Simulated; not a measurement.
One start relaxed at several levels (unnamed code in def2-TZVP with def2 ECPs; the program runs unrestricted): InCl2, multiplicity 4.

```xyz
3

In     0.4914    -0.0243     0.6331
Cl     1.3027     0.3619    -1.6029
Cl    -1.7941    -0.3376     0.9698
```
Charge 0, spin multiplicity 4.

Bonds are judged by distance (1.2 times the sum of covalent radii, 1.32 for bridging hydrogen, 1.5 where pieces are held stiffly; atoms across a flat four-ring of two O, N, S or halogen bridges, and doubly bridged s-block atoms, are not joined).

The multiplicity alone is fixed; the levels may sit in different spatial states.

```json
[
 {"level": "PBE", "first stationary point": "minimum", "lowering from it (kcal/mol)": "0.0", "final structure": "same bonds, bent, 109°", "point group": "C2v", "Cl–In bonds (Å)": "2.554", "lowest mode (cm⁻¹)": "41", "rough cost (core-s, shared machine)": "200"},
 {"level": "r2SCAN", "first stationary point": "minimum", "lowering from it (kcal/mol)": "0.0", "final structure": "same bonds, bent, 66°, with the ligands Cl···Cl only 2.72 Å apart", "point group": "C2v", "Cl–In bonds (Å)": "2.512", "lowest mode (cm⁻¹)": "171", "rough cost (core-s, shared machine)": "400"},
 {"level": "B3LYP (VWN5)", "first stationary point": "minimum", "lowering from it (kcal/mol)": "0.0", "final structure": "same bonds, bent, 65°, with the ligands Cl···Cl only 2.75 Å apart", "point group": "C2v", "Cl–In bonds (Å)": "2.553", "lowest mode (cm⁻¹)": "164", "rough cost (core-s, shared machine)": "300"},
 {"level": "PBE0", "first stationary point": "minimum", "lowering from it (kcal/mol)": "0.0", "final structure": "…", "point group": "C2v", "Cl–In bonds (Å)": "…", "lowest mode (cm⁻¹)": "…", "rough cost (core-s, shared machine)": "300"}
]
```

Question: Estimate the withheld PBE0 entries.

Answer: 
- PBE0, final structure: same bonds, bent, 64°, with the ligands Cl···Cl only 2.67 Å apart
- PBE0, Cl–In bonds (Å): 2.509
- PBE0, lowest mode (cm⁻¹): 183

Spin–orbit coupling is left out, which matters for heavy atoms.
PBE: At this level the state lies 111.7 kcal/mol above the end found at multiplicity 2.
PBE: At the end point <S²> = 3.75.
r2SCAN: At this level the state lies 102.3 kcal/mol above the end found at multiplicity 2.
r2SCAN, B3LYP (VWN5), PBE0: At the end point <S²> = 3.76.
B3LYP (VWN5): At this level the state lies 106.1 kcal/mol above the end found at multiplicity 2.
PBE0: At this level the state lies 104.8 kcal/mol above the end found at multiplicity 2.
